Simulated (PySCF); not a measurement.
Cartesian coordinates in Å; atom numbers follow the order of the lines, from 1:
```xyz
17

In    0.847   -0.022    0.613
C     0.240   -0.057    2.670
H    -0.848    0.088    2.724
H     0.737    0.738    3.244
H     0.493   -1.027    3.122
C     2.603   -0.049   -0.620
H     2.299   -0.159   -1.671
H     3.261   -0.886   -0.347
H     3.163    0.890   -0.508
O    -0.438    1.510   -0.318
C    -1.446    1.301   -1.043
C    -1.998    0.074   -1.433
C    -1.511   -1.189   -1.069
O    -0.517   -1.466   -0.348
H    -1.961    2.209   -1.419
H    -2.882    0.104   -2.072
H    -2.072   -2.060   -1.465
```

[PySCF 2.14.0 with density-fitted response routines: PBE0-D3(BJ)/def2-SVP geometry; σ from GIAO-KT2/pcSseg-1 (def2-TZVP on In); single conformer; scalar relativity only through the core potential; averaged over atoms made equivalent by symmetry, fast rotation or ring inversion; no solvent model]

References, each an isolated molecule treated in the same way: ¹³C (σref 183.22), ¹H (σref 31.18) vs TMS; ¹⁷O (σref 330.66) against H2O.

```json
{"atoms": "H16", "nucleus": "¹H", "count": "1", "δ (ppm)": "?"}
{"atoms": "O10/O14", "nucleus": "¹⁷O", "count": "2", "δ (ppm)": "?"}
{"atoms": "C11/C13", "nucleus": "¹³C", "count": "2", "δ (ppm)": "173.6"}
{"atoms": "C12", "nucleus": "¹³C", "count": "1", "δ (ppm)": "101.3"}
{"atoms": "H3/H4/H5/H7/H8/H9", "nucleus": "¹H", "count": "6", "δ (ppm)": "0.09"}
{"atoms": "C2/C6", "nucleus": "¹³C", "count": "2", "δ (ppm)": "-6.2"}
{"atoms": "H15/H17", "nucleus": "¹H", "count": "2", "δ (ppm)": "8.00"}
```

Fill in the missing shifts.

Results:


- H16: 4.68 ppm, hydrogen on a carbon bonded to 2 C
- O10/O14: 345.2 ppm, oxygen bonded to C, In

In is described by an effective core potential, so it has no shielding of its own here; spin–orbit effects on the atoms bonded to it, which can be large, are absent, and the values of these neighbours are rough. Shifts are as computed, not scaled to solution data. Of 1211 compounds with measured shifts, 218 miss one by over three times the rms of a fit or turn the order of signals round; such compounds aren't used in these exercises. Unscaled 17O shifts of doubly bonded oxygen tend to come out too high, by tens of ppm or more. Experimental scales use liquid or dissolved standards, which lie at an offset from isolated H2O (liquid H2O: subtract about 36 ppm).

Run time: the KT2/pcSseg-1 In:def2-TZVP NMR shielding run behind this (17 atoms in its input) took 48 s of wall time on one thread of Arm Neoverse V2, with a peak memory of 1.1 GiB. The host was shared with other jobs, which can slow a run.
